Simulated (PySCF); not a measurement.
**Np⁶⁷⁺: ionisation energy**

Np⁶⁷⁺ [Ar] 3d8 [3d3/2^4 3d5/2^4, M_J = 4] → Np⁶⁸⁺ [Ar] 3d7 [3d3/2^4 3d5/2^3, M_J = 9/2], as a difference of total energies. All numbers are calculated (PySCF 2.14, the two-component X2C-1e Hamiltonian, in an uncontracted even-tempered set (15 s from 23 bohr⁻², ratio 2.8; 13 p from 30 bohr⁻², ratio 2.8; 8 d from 30 bohr⁻², ratio 2.8; 3 f from 110 bohr⁻², ratio 3)). Correlated levels: [Ne] frozen; the 72 highest virtual spinors dropped. "Screened" scales the spin-orbit matrix elements by Boettger's factors to mimic the two-electron term; Breit and QED terms are absent.

```csv
method,ionisation energy (eV)
GHF (spin-free),8031.1
GMP2 (spin-free),8032.3
GHF (screened spin-orbit),7951.0
GMP2 (screened spin-orbit),7952.1
```

Breit and QED terms and the two-electron picture change are absent.

The spin-free rows relax to the high-spin LS determinant and lack the spin-orbit shift.

The labels give the starting determinants; with spin-orbit coupling the two ends relaxed to ⟨J²⟩ = 20.00, ⟨L²⟩ = 13.50, ⟨S²⟩ = 1.85 and ⟨J²⟩ = 24.75, ⟨L²⟩ = 16.68, ⟨S²⟩ = 2.50.

For comparison: 7950 ± 40 eV (theoretical estimate listed by NIST; NIST Atomic Spectra Database, ionization energies).
